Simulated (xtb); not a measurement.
xtb input (GFN2-xTB):

```bash
xtb mol.xyz --gfn 2 --sp --chrg 1 --uhf 0
```
mol.xyz:
```
5

O     -1.70661122     0.00559744    -0.04848578
C     -0.62544763    -0.50963170     0.24798148
C      0.73169644     0.18445807    -0.07625975
O      1.85185944     0.12879404    -0.01743342
H     -1.79947861     0.87590996    -0.50297673
```

Output:

```
           -------------------------------------------------
          |                Calculation Setup                |
           -------------------------------------------------

           -------------------------------------------------
          |                 G F N 2 - x T B                 |
           -------------------------------------------------

        Reference                      10.1021/acs.jctc.8b01176
      * Hamiltonian:
        H0-scaling (s, p, d)           1.850000    2.230000    2.230000
        zeta-weighting                 0.500000
      * Dispersion:
        s8                             2.700000
        a1                             0.520000
        a2                             5.000000
        s9                             5.000000
      * Repulsion:
        kExp                           1.500000    1.000000
        rExp                           1.000000
      * Coulomb:
        alpha                          2.000000
        third order                    shell-resolved
        anisotropic                    true
        a3                             3.000000
        a5                             4.000000
        cn-shift                       1.200000
        cn-exp                         4.000000
        max-rad                        5.000000

          ...................................................
          :                      SETUP                      :
          :.................................................:
          :  # basis functions                  17          :
          :  # atomic orbitals                  17          :
          :  # shells                            9          :
          :  # electrons                        20          :
          :  max. iterations                   250          :
          :  Hamiltonian                  GFN2-xTB          :
          :  restarted?                      false          :
          :  GBSA solvation                  false          :
          :  PC potential                    false          :
          :  electronic temp.          300.0000000     K    :
          :  accuracy                    1.0000000          :
          :  -> integral cutoff          0.2500000E+02      :
          :  -> integral neglect         0.1000000E-07      :
          :  -> SCF convergence          0.1000000E-05 Eh   :
          :  -> wf. convergence          0.1000000E-03 e    :
          :  Broyden damping             0.4000000          :
          :  net charge                          1          :
          :  unpaired electrons                  0          :
          ...................................................

 iter      E             dE          RMSdq      gap      omega  full diag
   1    -12.3463989 -0.123464E+02  0.805E+00    2.38       0.0  T
   2    -12.3651792 -0.187803E-01  0.599E+00    1.88       1.0  T
   3    -12.3883288 -0.231496E-01  0.342E+00    2.23       1.0  T
   4    -12.4004815 -0.121527E-01  0.857E-01    2.10       1.0  T
   5    -12.4035895 -0.310797E-02  0.208E-01    2.12       1.0  T
   6    -12.4036741 -0.846077E-04  0.885E-02    2.11       1.0  T
   7    -12.4036742 -0.292405E-07  0.238E-02    2.11       1.9  T
   8    -12.4036760 -0.181600E-05  0.750E-03    2.11       6.0  T
   9    -12.4036760 -0.682728E-07  0.183E-03    2.11      24.4  T
  10    -12.4036760 -0.110122E-07  0.729E-04    2.11      61.3  T
  11    -12.4036761 -0.227133E-08  0.890E-05    2.11     502.3  T

   *** convergence criteria satisfied after 11 iterations ***

         #    Occupation            Energy/Eh            Energy/eV
      -------------------------------------------------------------
         1        2.0000           -1.0656987             -28.9991
       ...           ...                  ...                  ...
         4        2.0000           -0.9420334             -25.6340
         5        2.0000           -0.8967956             -24.4030
         6        2.0000           -0.8966469             -24.3990
         7        2.0000           -0.8802711             -23.9534
         8        2.0000           -0.8566488             -23.3106
         9        2.0000           -0.8096661             -22.0321
        10        2.0000           -0.7064300             -19.2229 (HOMO)
        11                         -0.6288640             -17.1123 (LUMO)
        12                         -0.5742448             -15.6260
        13                         -0.5069026             -13.7935
        14                         -0.2652659              -7.2183
        15                         -0.1852626              -5.0413
       ...                                ...                  ...
        17                          0.6549947              17.8233
      -------------------------------------------------------------
                  HL-Gap            0.0775660 Eh            2.1107 eV
             Fermi-level           -0.6676470 Eh          -18.1676 eV

 SCC (total)                   0 d,  0 h,  0 min,  0.003 sec
 SCC setup                      ...        0 min,  0.000 sec (  4.189%)
 Dispersion                     ...        0 min,  0.000 sec (  1.579%)
 classical contributions        ...        0 min,  0.000 sec (  1.202%)
 integral evaluation            ...        0 min,  0.000 sec ( 10.035%)
 iterations                     ...        0 min,  0.002 sec ( 57.347%)
 molecular gradient             ...        0 min,  0.001 sec ( 18.243%)
 printout                       ...        0 min,  0.000 sec (  6.910%)

         :::::::::::::::::::::::::::::::::::::::::::::::::::::
         ::                     SUMMARY                     ::
         :::::::::::::::::::::::::::::::::::::::::::::::::::::
         :: total energy             -12.277781527930 Eh    ::
         :: gradient norm              0.102054673531 Eh/a0 ::
         :: HOMO-LUMO gap              2.110677318320 eV    ::
         ::.................................................::
         :: SCC energy               -12.403676079464 Eh    ::
         :: -> isotropic ES            0.152785415568 Eh    ::
         :: -> anisotropic ES         -0.007763626475 Eh    ::
         :: -> anisotropic XC          0.002851438152 Eh    ::
         :: -> dispersion             -0.001368930949 Eh    ::
         :: repulsion energy           0.125894551534 Eh    ::
         :: add. restraining           0.000000000000 Eh    ::
         :: total charge               1.000000000000 e     ::
         :::::::::::::::::::::::::::::::::::::::::::::::::::::

           -------------------------------------------------
          |                Property Printout                |
           -------------------------------------------------

    * Orbital Energies and Occupations

         #    Occupation            Energy/Eh            Energy/eV
      -------------------------------------------------------------
         1        2.0000           -1.0656987             -28.9991
         2        2.0000           -1.0446571             -28.4266
         3        2.0000           -0.9582679             -26.0758
         4        2.0000           -0.9420334             -25.6340
         5        2.0000           -0.8967956             -24.4030
         6        2.0000           -0.8966469             -24.3990
         7        2.0000           -0.8802711             -23.9534
         8        2.0000           -0.8566488             -23.3106
         9        2.0000           -0.8096661             -22.0321
        10        2.0000           -0.7064300             -19.2229 (HOMO)
        11                         -0.6288640             -17.1123 (LUMO)
        12                         -0.5742448             -15.6260
        13                         -0.5069026             -13.7935
Note: The following floating-point exceptions are signalling: IEEE_DENORMAL
normal termination of xtb
        14                         -0.2652659              -7.2183
        15                         -0.1852626              -5.0413
        16                          0.2308437               6.2816
        17                          0.6549947              17.8233
      -------------------------------------------------------------
                  HL-Gap            0.0775660 Eh            2.1107 eV
             Fermi-level           -0.6676470 Eh          -18.1676 eV

     #   Z          covCN         q      C6AA      α(0)
     1   8 O        1.658    -0.010    14.626     5.163
     2   6 C        1.827     0.164    27.206     8.427
     3   6 C        1.827     0.285    24.686     8.027
     4   8 O        0.856     0.147    13.291     4.888
     5   1 H        0.802     0.415     0.459     1.064

 Mol. C6AA /au·bohr⁶  :        333.351153
 Mol. C8AA /au·bohr⁸  :       8159.811448
 Mol. α(0) /au        :         27.569114

Wiberg/Mayer (AO) data.
largest (>0.10) Wiberg bond orders for each atom

 ---------------------------------------------------------------------------
     #   Z sym  total        # sym  WBO       # sym  WBO       # sym  WBO
 ---------------------------------------------------------------------------
     1   8 O    2.705 --     2 C    1.830     5 H    0.776
     2   6 C    3.196 --     1 O    1.830     3 C    1.159     4 O    0.185
     3   6 C    3.737 --     4 O    2.504     2 C    1.159
     4   8 O    2.745 --     3 C    2.504     2 C    0.185
     5   1 H    0.828 --     1 O    0.776
 ---------------------------------------------------------------------------

Topologies differ in total number of bonds
Writing topology from bond orders to xtbtopo.mol

molecular dipole:
                 x           y           z       tot (Debye)
 q only:       -0.665       0.663      -0.362
   full:       -0.688       1.069      -0.573       3.545
molecular quadrupole (traceless):
                xx          xy          yy          xz          yz          zz
 q only:        6.384      -2.827      -2.506       1.759      -1.113      -3.878
  q+dip:        6.351      -3.782      -2.541       2.252      -1.084      -3.811
   full:        4.452      -3.825      -2.171       2.172      -0.260      -2.281

           -------------------------------------------------
          | TOTAL ENERGY              -12.277781527930 Eh   |
          | GRADIENT NORM               0.102054673531 Eh/α |
          | HOMO-LUMO GAP               2.110677318320 eV   |
           -------------------------------------------------

------------------------------------------------------------------------
------------------------------------------------------------------------
 total:
 SCF:
```

It need not be the lowest isomer of its formula.
